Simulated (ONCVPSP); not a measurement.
**Scattering properties, ONCV potential for Zn (Z = 30)**

- Element: Zn
- Generator: ONCVPSP 4.0.1
- Type: optimised norm-conserving Vanderbilt (ONCV)
- Functional: PBE
- Relativity: scalar-relativistic
- Frozen core: [Ne]
- Valence charge: 20
- Reference configuration: 3s2 3p6 3d10 (charge +2)
- Partial waves: 3s: rc 1.05 bohr, ncon 3, nbas 7, qcut 12.4 1/bohr, 1 projector; 3p: rc 0.65 bohr, ncon 4, nbas 8, qcut 12.1 1/bohr, 3 projectors, debl 1.3 Ha; 3d: rc 1.45 bohr, ncon 3, nbas 8, qcut 10.1 1/bohr, 2 projectors, debl 1.4 Ha
- Local potential: polynomial inside 0.55 bohr (lpopt 5, dvloc0 4 Ha)
- Core correction: Teter function, fcfact 2.75, rcfact 1

In the p channel the program set the typed energies aside and used -3.833, 0.250, 1.550 Ha.

The phase is arctan(r·R′/R) of the radial function R(r), unwrapped; energies in Ha, scanned from -7 to 5 Ha. A pole is an energy at which the radial function vanishes at the test radius. The pseudo phase is shifted by a multiple of π to meet the all-electron one at the reference energy, and phase errors are pseudo minus all-electron; the curves can meet again beyond the range given. Levels narrower than the energy grid can be missing from the lists of poles.

```csv
channel,radius (bohr),reference energy (Ha),"poles, all-electron","poles, pseudo",unbroken range about the reference energy with phases within 0.05 rad,phase error 1 Ha above the reference energy (rad)
s,1.07,-5.52,-4.22,"-4.25, 3.44",below -1.6,-0.003
p,0.66,-3.83,none,none,the whole range,+0.000
d,1.47,-1.13,-0.70,-0.70,the whole range,-0.000
```

Note: ghosts flagged at negative energy: p at -669.3 eV; no localised positive-energy state flagged. A true bound ghost makes a file unfit for plane-wave use.

Phases in the p channel:

```csv
E (Ha),all-electron,pseudo
-6.96,-0.316,-0.316
-6.32,-0.478,-0.478
-5.68,-0.625,-0.625
-5.04,-0.754,-0.754
-4.40,-0.864,-0.864
-3.76,-0.958,-0.958
-3.12,-1.038,-1.038
-2.48,-1.105,-1.105
-1.84,-1.163,-1.163
-1.20,-1.213,-1.213
-0.56,-1.256,-1.256
0.08,-1.294,-1.294
0.72,-1.328,-1.328
1.36,-1.358,-1.358
2.00,-1.385,-1.385
2.64,-1.409,-1.409
3.28,-1.431,-1.431
3.92,-1.451,-1.451
4.56,-1.470,-1.470
```

Timing: the ONCVPSP run behind this needed 4.2 s of wall time on one thread (processor not recorded).
